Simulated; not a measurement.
Coupled-cluster diagnostics for WS2(SMe)2 (C₂H₆S₄W).

Geometry of the singlet (PBE-D4/def2-SVP):

```xyz
13

W     0.113   -0.666   -1.550
S     1.756   -1.637   -0.548
S    -0.103   -1.264   -3.599
S     0.506    1.623   -1.574
C     1.164    1.988    0.107
H     0.424    1.738    0.890
H     1.366    3.076    0.136
H     2.098    1.419    0.278
S    -1.859   -1.256   -0.474
C    -1.419   -1.252    1.315
H    -0.672   -2.043    1.517
H    -2.355   -1.456    1.870
H    -1.019   -0.271    1.632
```

In the def2 sets W takes a core potential; there is no spin–orbit coupling. Correlated methods freeze 22 core orbitals; core or outer-core shells of W are correlated, in sets that lack core-valence functions.

Estimate the CCSD(T) correlation energy, the shares of MP2 and (T), T1 and the reference's ⟨S²⟩ for: charge 0, singlet, own geometry in def2-SVP; and the rough time on 2 threads of AMD EPYC 7R13 on a shared host and a share (18 GiB) of an NVIDIA H100 80GB HBM3.


```tsv
state	basis	correlation (eV)	MP2 share (%)	(T) share (%)	T1	⟨S²⟩ (pure)	wall time	remarks
charge 0, singlet, own geometry	def2-SVP	-35.189	95.6	5.3	0.020	0.00 (0.00)	9 s	restricted SCF unstable
```
Customary marks for T1 are 0.02 (closed shells), 0.045 (open shells) and about 0.05 (3d metals). T1 exceeds 0.02 in 1 of 1 rows and 0.045 in 0; the higher it lies, the less the single-reference result can be trusted.
